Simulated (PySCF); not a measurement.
Identify the unknown among the candidates.

All candidates are C10H18.

- Rotational structure: rotational constants A, B, C: 2.438, 1.019, 0.772 GHz [PBE0-D3(BJ)/def2-SVP]
- 13C NMR: chemical shifts (computed TMS as zero) by class: 44.0 (2 C), 36.2 (4 C), 29.0 (4 C) ppm [GIAO PBE0/pcSseg-1]
- 1H NMR: chemical shifts (computed TMS as zero) by class: 1.58 (4 H), 1.42 (4 H), 1.21 (4 H), 0.81 (4 H), 0.48 (2 H) ppm [GIAO PBE0/pcSseg-1]
- Dipole: 0.00 D [PBE0/pcSseg-1]

The electronic properties come from PySCF, for the isolated species, density fitting. Levels stand in brackets. One conformer (not necessarily the lowest) at the PBE0-D3(BJ)/def2-SVP geometry, without solvent, vibrations or thermal averaging. Each NMR value is the plain mean over a class of atoms that symmetry, rotation or inversion makes alike.

Question: Which candidate is it?
A. `C1CC[C@H]2CCCC[C@@H]2C1`
B. `CCC[C@@H]1C[C@H]1C1CCC1`
C. `C[C@@H]1CC[C@H](C2CCC2)C1`

Answer: A. It is `C1CC[C@H]2CCCC[C@@H]2C1`. Numbering: `[CH2:1]1[CH2:2][CH2:3][C@H:4]2[CH2:5][CH2:6][CH2:7][CH2:8][C@@H:9]2[CH2:10]1`. Its formula, C10H18, gives 2 degrees of unsaturation: 2 rings and 0 π bonds in the structure found. 10 carbons fall into 3 classes; from least to most shielded: sp3 carbon at a ring junction [C4/C9] (44.0 ppm, 2 C), ring CH2 carbon [C3/C5/C8/C10] (36.2 ppm, 4 C), ring CH2 carbon [C1/C2/C6/C7] (29.0 ppm, 4 C). Hydrogen classes from least to most shielded: 4 H on 4 ring CH2 carbons, C1/C2/C6/C7 (1.58 ppm), 4 H on 4 ring CH2 carbons, C3/C5/C8/C10 (1.42 ppm), 4 H on 4 ring CH2 carbons, C1/C2/C6/C7 (1.21 ppm), 4 H on 4 ring CH2 carbons, C3/C5/C8/C10 (0.81 ppm), 2 H on 2 like atoms (sp3 carbon at a ring junction), C4/C9 (0.48 ppm). The vanishing dipole is forced by symmetry. The optimised geometry has point group C2h and is an asymmetric top.

The others, at the same levels:
- `C[C@@H]1CC[C@H](C2CCC2)C1` fails: it has 10 carbon classes against 3; its computed 13C shifts are 47.3 (1 C), 44.6 (1 C), 41.4 (1 C), 39.1 (1 C), 37.0 (1 C), 31.9 (1 C), 30.4 (1 C), 29.4 (1 C), 20.9 (1 C), 19.5 (1 C) ppm, 1H shifts are 1.91 (1 H), 1.87 (1 H), 1.82 (1 H), 1.72 (1 H), 1.69 (1 H), 1.62 (1 H), 1.61 (1 H), 1.53 (1 H), 1.50 (1 H), 1.43 (1 H), 1.43 (1 H), 1.39 (1 H), 1.26 (1 H), 1.00 (3 H), 0.87 (1 H), 0.40 (1 H) ppm and rotational constant A is 3.032 GHz (against 2.438 GHz).
- `CCC[C@@H]1C[C@H]1C1CCC1` fails: it has 10 carbon classes against 3; its computed 13C shifts are 43.7 (1 C), 40.4 (1 C), 30.5 (1 C), 30.4 (1 C), 26.1 (1 C), 26.0 (1 C), 19.9 (1 C), 19.9 (1 C), 16.6 (1 C), 12.9 (1 C) ppm, 1H shifts are 1.96 (1 H), 1.93 (1 H), 1.82 (1 H), 1.69 (1 H), 1.69 (1 H), 1.68 (1 H), 1.61 (1 H), 1.31 (1 H), 1.24 (1 H), 1.15 (1 H), 0.94 (3 H), 0.15 (1 H), 0.13 (1 H), 0.12 (1 H), 0.11 (1 H), 0.07 (1 H) ppm and rotational constant A is 4.015 GHz (against 2.438 GHz).

Each candidate is one conformer, not necessarily the lowest. The conformers computed, where there is a choice (atom-mapped SMILES and torsion angles):
- `[CH3:1][CH2:2][CH2:3][C@@H:4]1[CH2:5][C@H:6]1[CH:7]1[CH2:8][CH2:9][CH2:10]1`: C1–C2–C3–C4 179°, C2–C3–C4–C5 -85°, C5–C6–C7–C8 -92°

The conformers of `C1CC[C@H]2CCCC[C@@H]2C1` and `C[C@@H]1CC[C@H](C2CCC2)C1` aren't listed.

Wall times with 28 atoms in the input: PBE0/pcSseg-1 NMR shielding (3 runs), 44 to 77 s each; PBE0-D3(BJ)/def2-SVP geometry optimisation (3 runs), 2.4 to 6.1 min each. They ran on one thread of Intel Xeon 6975P-C (where recorded). This isn't a like-for-like benchmark. Some hosts were shared with other jobs.
